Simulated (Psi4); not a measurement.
C$_{2}$H$_{8}$F$_{2}$Si$_{2}$ (SMILES C[SiH2]C[SiH](F)F), singlet, at a GFN2-xTB geometry.

Psi4 was given this input:
```
memory 2 GB

molecule {
0 1
Si    0.91775622    0.78454349   -0.34088283
F     2.26469574    1.49499850    0.16238756
F     1.50375455   -0.45035884   -1.17532381
C    -0.09220034    0.15656698    1.11283562
Si   -1.40879246   -1.15967845    0.68072157
C    -2.57304300   -0.45456793   -0.63977571
H     0.30610176    1.68635391   -1.28883720
H     0.58624834   -0.27078158    1.85251572
H    -0.57991454    0.99769567    1.60478150
H    -0.75871624   -2.37823443    0.18930784
H    -2.15733735   -1.46550582    1.90973375
H    -3.01722426    0.48527734   -0.32359088
H    -3.38450375   -1.14371198   -0.85206436
H    -2.04473892   -0.27295488   -1.57152198
}

set {
  basis def2-svpd
}

energy('scf')
print_variables()
```

Task: What does this run give for the nuclear repulsion energy, number of basis functions?

Result: 
- nuclear repulsion energy = 384.9158 Eh
- number of basis functions = 198
